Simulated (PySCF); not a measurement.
Intended: CH3Si, doublet, at a GFN2-xTB geometry, PySCF with PBE0/def2-SVPD.

Input for PySCF:
```python
from pyscf import gto, scf, dft

mol = gto.M(
    atom='''
C    -1.13003309   -0.01434988   -0.00837063
Si    0.81254605    0.01031823    0.00601887
H    -1.51805458   -0.63051020   -0.82150666
H    -1.54368490    0.98770862   -0.13555297
H    -1.53370667   -0.41555432    0.92301921
''',
    basis='def2-svpd',
    spin=1,
    verbose=4,
)

mf = dft.UKS(mol)
mf.xc = '25*HF + 0.75*PBE, PBE'
mf.kernel()
```

What the program printed (banner, timings and long lists left out):

```
cycle= 8 E= -1065.73949535355  delta_E= 2.58  |g|= 5.18  |ddm|= 4.93
cycle= 9 E= -1064.83817485133  delta_E= 0.901  |g|= 4.17  |ddm|= 6.72
cycle= 10 E= -1065.71628556878  delta_E= -0.878  |g|= 3.64  |ddm|= 2.71
cycle= 11 E= -1065.92207119076  delta_E= -0.206  |g|= 3.44  |ddm|= 1.98
cycle= 12 E= -1067.224328064  delta_E= -1.3  |g|= 2.96  |ddm|= 2.86
cycle= 13 E= -1068.56698276844  delta_E= -1.34  |g|= 2.14  |ddm|=  4.1
cycle= 14 E= -1068.01004336878  delta_E= 0.557  |g|=  1.8  |ddm|= 3.08
cycle= 15 E= -1068.25080018311  delta_E= -0.241  |g|= 1.49  |ddm|= 1.25
cycle= 16 E= -1068.26585631828  delta_E= -0.0151  |g|=    1  |ddm|= 2.44
cycle= 17 E= -1068.32077783768  delta_E= -0.0549  |g|= 1.11  |ddm|= 1.25
cycle= 18 E= -1068.27826001612  delta_E= 0.0425  |g|= 0.76  |ddm|= 0.376
cycle= 19 E= -1068.2454700844  delta_E= 0.0328  |g|= 0.601  |ddm|= 0.914
cycle= 20 E= -1068.23625368835  delta_E= 0.00922  |g|= 0.626  |ddm|= 0.161
cycle= 21 E= -1068.24482404578  delta_E= -0.00857  |g|= 0.528  |ddm|= 0.365
cycle= 22 E= -1068.23870489371  delta_E= 0.00612  |g|= 0.439  |ddm|= 0.885
cycle= 23 E= -1068.23689843339  delta_E= 0.00181  |g|= 0.376  |ddm|= 0.655
cycle= 24 E= -1068.24961724535  delta_E= -0.0127  |g|= 0.397  |ddm|= 0.573
cycle= 25 E= -1068.21613180654  delta_E= 0.0335  |g|= 0.325  |ddm|= 0.362
cycle= 26 E= -1068.18513551337  delta_E= 0.031  |g|= 0.254  |ddm|= 0.448
cycle= 27 E= -1068.17504708798  delta_E= 0.0101  |g|= 0.311  |ddm|= 0.488
cycle= 28 E= -1068.16679397152  delta_E= 0.00825  |g|= 0.201  |ddm|= 0.168
cycle= 29 E= -1068.16621325921  delta_E= 0.000581  |g|= 0.173  |ddm|= 0.421
cycle= 30 E= -1068.16791278227  delta_E= -0.0017  |g|= 0.19  |ddm|= 0.129
cycle= 31 E= -1068.16695164961  delta_E= 0.000961  |g|= 0.159  |ddm|= 0.0976
cycle= 32 E= -1068.16683583226  delta_E= 0.000116  |g|= 0.0503  |ddm|= 0.284
cycle= 33 E= -1068.16726521904  delta_E= -0.000429  |g|= 0.0253  |ddm|=  0.2
cycle= 34 E= -1068.16741405124  delta_E= -0.000149  |g|= 0.0227  |ddm|= 0.045
cycle= 35 E= -1068.16746709687  delta_E= -5.3e-05  |g|= 0.0236  |ddm|= 0.0101
cycle= 36 E= -1068.16738663902  delta_E= 8.05e-05  |g|= 0.0221  |ddm|= 0.0202
cycle= 37 E= -1068.16740405782  delta_E= -1.74e-05  |g|= 0.0255  |ddm|= 0.0115
cycle= 38 E= -1068.16738230647  delta_E= 2.18e-05  |g|= 0.0208  |ddm|= 0.0117
cycle= 39 E= -1068.16741208367  delta_E= -2.98e-05  |g|= 0.021  |ddm|= 0.0228
cycle= 40 E= -1068.16734918847  delta_E= 6.29e-05  |g|= 0.0195  |ddm|= 0.028
cycle= 41 E= -1068.16728269119  delta_E= 6.65e-05  |g|= 0.0183  |ddm|= 0.0416
cycle= 42 E= -1068.16727174186  delta_E= 1.09e-05  |g|= 0.0179  |ddm|= 0.0099
cycle= 43 E= -1068.1672748461  delta_E= -3.1e-06  |g|= 0.018  |ddm|= 0.0173
cycle= 44 E= -1068.16726927171  delta_E= 5.57e-06  |g|= 0.0175  |ddm|= 0.00525
cycle= 45 E= -1068.1672839505  delta_E= -1.47e-05  |g|= 0.0179  |ddm|= 0.0288
cycle= 46 E= -1068.16728919358  delta_E= -5.24e-06  |g|= 0.0191  |ddm|= 0.0197
cycle= 47 E= -1068.16729617543  delta_E= -6.98e-06  |g|= 0.0198  |ddm|= 0.0129
cycle= 48 E= -1068.16724056493  delta_E= 5.56e-05  |g|= 0.0145  |ddm|= 0.0537
cycle= 49 E= -1068.16721912261  delta_E= 2.14e-05  |g|= 0.013  |ddm|= 0.0208
cycle= 50 E= -1068.16722401117  delta_E= -4.89e-06  |g|= 0.016  |ddm|= 0.0289
SCF not converged.
SCF energy = -1068.16722401117 after 50 cycles  <S^2> = 0.75076797  2S+1 = 2.0007678
```

Q: Diagnose this run.

A: Exact exchange was typed in per cent. The run doesn't converge: `SCF not converged.`. Mend: '0.25*HF + 0.75*PBE, PBE'.
```diff
 mf = dft.UKS(mol)
-mf.xc = '25*HF + 0.75*PBE, PBE'
+mf.xc = 'pbe0'
 mf.kernel()
```
The mended run converges to -329.01969 Eh.
